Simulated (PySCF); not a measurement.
NMR data sheet: C₂H₂BBr

```
Formula                               : C2H2BBr
SMILES                                : C#CBBr
Point group of the computed structure : Cs
Carbon signals                        : 2
Proton signals                        : 2
```

Structure with atom numbers: `[CH:1]#[C:2][BH:3][Br:4]`. Each H is labelled by its parent atom.

PySCF 2.14.0 with density-fitted response routines calculation with J couplings at B3LYP/pcJ-1 (pcSseg-1 on Br), PBE0-D3(BJ)/def2-SVP geometry and PBE0/pcSseg-1 with gauge-including orbitals; non-relativistic, no solvent, a single conformation.

Referencing at the same level of theory: TMS for 1H (σref 31.27) and 13C (σref 184.41); 11B (σref 100.73) vs BF3·OEt2.

| carbon | δC, type | δH (multiplicity, J in Hz) | HMBC from (abs. J ≥ 3 Hz) | span of the C tensor (ppm) |
| --- | --- | --- | --- | --- |
| C1 | 130.6, CH | 4.81 (s) | H(B3) | 132 |
| C2 | 94.9, C | – | H(B3), H(C1) | 311 |

Other nuclei:
```csv
atoms,nucleus,environment,δ (ppm),σ (ppm)
H(B3),1H,"hydrogen on a boron bonded to C, Br",6.74,24.53
B3,11B,"boron bonded to C, Br, H",62.2,38.6
```

Selected couplings (Hz, signed; the shortest-range and largest first, 30 at most; isotopes 13C, 1H, 11B): 1J(C1,H(C1)) 268.9, 1J(B3,H(B3)) 181.3, 1J(C1,C2) 177.6, 1J(C2,B3) 113.8, 2J(C1,B3) 23.3, 3J(B3,H(C1)) 4.2, 4J(H(C1),H(B3)) -1.5.

1. δC 130.6: terminal alkyne carbon.
2. δC 94.9: alkyne carbon; the triple bond shields along its axis, which puts it between sp3 and sp2 carbons.
3. δH 6.74: hydrogen on a boron bonded to C, Br.
4. δH 4.81: hydrogen on a terminal alkyne carbon.

Relativistic effects, spin–orbit coupling among them, are left out; they matter for Br and for the light atoms bonded to it. Hydrogens on boron are broadened and split by 11B (spin 3/2, 80 %) and 10B (spin 3). A carbon bonded to boron is broadened by the quadrupolar boron nucleus and is often missing from a measured spectrum. Shifts are as computed. Against solution values, carbons near 30 ppm lie about +2 ppm off and those near 130 ppm about +5 ppm. Of 1211 compounds with measured shifts, 218 miss one by over three times the rms of a fit or turn the order of signals round; such compounds aren't used in these exercises.

Timing: of two timed runs behind this (inputs of 6 atoms), the shorter took 14 s of wall time and the longer 22 s, on one thread of Arm Neoverse N1. For example: PBE0/pcSseg-1 NMR shielding, 14 s. The hosts were shared, so the times are rough.
